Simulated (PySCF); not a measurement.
Calculation: PySCF with PBE-D3(BJ)/def2-TZVP // PBE-D3(BJ)/def2-SVP. Gas-phase values, no solvent. One relaxed conformer stands for a flexible species; it need not be the lowest. 

Reference species: [Mn(formamidinato)2] (excited doublet) (neutral, multiplicity 2).

```yaml
mean_distance_from_the_central_atom_to_its_bonded_neighbours: 1.994 Å
charge on the central atom (Mulliken): 0.46 e
```

Changed species: [Co(formamidinato)2] (doublet; the order of the spin states depends on the level) (M = Co, multiplicity 2; the reference has M = Mn, multiplicity 2).

**Question.** Predict the effect on the mean distance from the central atom to its bonded neighbours and charge on the central atom (Mulliken).

**Answer.** the mean distance from the central atom to its bonded neighbours rises by 0.060 Å, to 2.054 Å; the charge on the central atom (Mulliken) falls by 0.29 e, to 0.17 e.
